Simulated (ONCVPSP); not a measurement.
barium (Ba): ONCV pseudisation with PBEsol, scalar-relativistic reference atom.

Input for ONCVPSP 4.0.1:

```
# ATOM AND REFERENCE CONFIGURATION
# atsym  z   nc   nv     iexc    psfile
  Ba 56.00   11    1  -116133      upf
#
#   n    l    f
    1    0    2.00
    2    0    2.00
    2    1    6.00
    3    0    2.00
    3    1    6.00
    3    2   10.00
    4    0    2.00
    4    1    6.00
    4    2   10.00
    5    0    2.00
    5    1    6.00
    6    0    2.00
#
# PSEUDOPOTENTIAL AND OPTIMIZATION
# lmax
    3
#
#   l,   rc,      ep,       ncon, nbas, qcut
    0    3.90    0.00    3    7    1.90
    1    3.05    0.19    5    8    2.20
    2    3.20    0.04    4    7    2.70
    3    3.25    0.35    4    8    3.00
#
# LOCAL POTENTIAL
# lloc, lpopt,  rc(5),   dvloc0
    4    5    2.00    3.00
#
# VANDERBILT-KLEINMAN-BYLANDER PROJECTORs
# l, nproj, debl
    0    2    1.10
    1    2    2.30
    2    2    3.50
    3    3    0.80
#
# MODEL CORE CHARGE
# icmod, fcfact, rcfact
    3    5.25    1.55
#
# LOG DERIVATIVE ANALYSIS
# epsh1, epsh2, depsh
   -2.00    5.00    0.02
#
# OUTPUT GRID
# rlmax, drl
    6.00    0.01
#
# TEST CONFIGURATIONS
# ncnf
    4
# nvcnf
#   n    l    f
    1
    6    0    1.00
#
    1
    6    0    1.50
#
    2
    6    0    1.00
    6    1    1.00
#
    2
    6    0    1.00
    5    2    1.00
#
```

Command:

```bash
oncvpsp.x < Ba.dat > Ba.out
```

The program printed (shortened: citation, most of the input echo, consistency checks and plot data are left out):

```
ONCVPSP  (Optimized Norm-Conservinng Vanderbilt PSeudopotential)
scalar-relativistic version 4.0.1

#   n    l    f        energy (Ha)
    1    0    2.00    -1.3686473E+03
    2    0    2.00    -2.1633971E+02
    2    1    6.00    -1.9402081E+02
    3    0    2.00    -4.5658240E+01
    3    1    6.00    -3.8504165E+01
    3    2   10.00    -2.8107911E+01
    4    0    2.00    -8.9515678E+00
    4    1    6.00    -6.6434598E+00
    4    2   10.00    -3.2930724E+00
    5    0    2.00    -1.2385809E+00
    5    1    6.00    -6.8873623E-01
    6    0    2.00    -1.1931909E-01

Reference configufation results
  iterations    26
  all-electron total energy (Ha)   -8.13236184D+03

Begin loop to  construct optimized pseudo wave functions
and semi-local pseudopoentials for all angular momenta

   Wellstate for l =  0  n =  8
     eigenvalue =   0.9807
     asymptotic potential =   1.4807
     half-point radius =  6.9198

Calculating optimized projector #   1

 for l=   0

    Fraction of norm inside rc  0.322528
    Optimizing pswf for qcut=   1.90 a_B^-1,  ecut=   1.81 Ha
    Residual kinetic energy error=  3.62D-05 Ha
 ERROR pspot:  first pseudo wave function has node,          program will stop
 ERROR pspot: try changing psp parameters for this l
```

The run stopped because the optimised pseudo-wave of the first projector has a node, so the radial equation cannot be inverted for a potential.

The run took about 0.85 s on one core of a shared server CPU.
